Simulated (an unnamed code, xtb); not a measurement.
Ranking isomers of C3H9ISi

4 gas-phase structures of C3H9ISi, found in a search over its isomers (lower ones may exist). Each was relaxed with GFN2-xTB; where two conformers were screened, the lower at r2SCAN-D4/def2-SVP is listed:

A. `CCC[SiH2]I`, a singlet
B. `CC(C)[SiH2]I`, a singlet
C. `CC[Si@H](C)I`, a singlet
D. `C[Si](C)(C)I`, a singlet

Problem. Make a reasoned guess at their ranking by r2SCAN-D4/def2-SVP single-point energy.

Solution. Calculated order at r2SCAN-D4/def2-SVP: D (0.0), C (12.9), A (23.7), B (24.1) kcal/mol. Less than 1 kcal/mol parts A and B, so the order within that pair means little.

Energies above the lowest of each column, in kcal/mol; the last columns are at PBE0-D3(BJ)/def2-SVP geometries and were run for some of them only (a dash: not run or not comparable):

```csv
structure,GFN2-xTB,HF/STO-3G,r2SCAN-D4/def2-SVP,PBE0-D3(BJ)/def2-SVP,CCSD(T)/def2-SVP + ΔMP2/def2-TZVPP
D,10.2,0.0,0.0,0.0,0.0
C,6.0,12.4,12.9,12.2,13.5
A,0.0,23.3,23.7,–,–
B,0.0,24.1,24.1,–,–
```

CCSD(T)/def2-SVP + ΔMP2/def2-TZVPP puts D lowest of those it was run on; GFN2-xTB picks B. Flexible structures stand in one conformer each, not always the lowest. Frequencies (PBE0-D3(BJ)/def2-SVP) were run for C, D alone. Atoms past krypton carry core potentials in the def2 sets, without spin–orbit terms. ΔMP2 is the change of the MP2 energy from the smaller to the larger basis.

Over these structures GFN2-xTB departs from r2SCAN-D4/def2-SVP by 12.8 kcal/mol on average once a common shift is removed. The r2SCAN-D4/def2-SVP energy: about 5.1 s on a shared host (unnamed code).

Hardware for the timed runs behind this: 2 threads of Intel Xeon at 2.5 GHz (Skylake/Cascade Lake). The machines were shared with other jobs. The unnamed code was a development build.
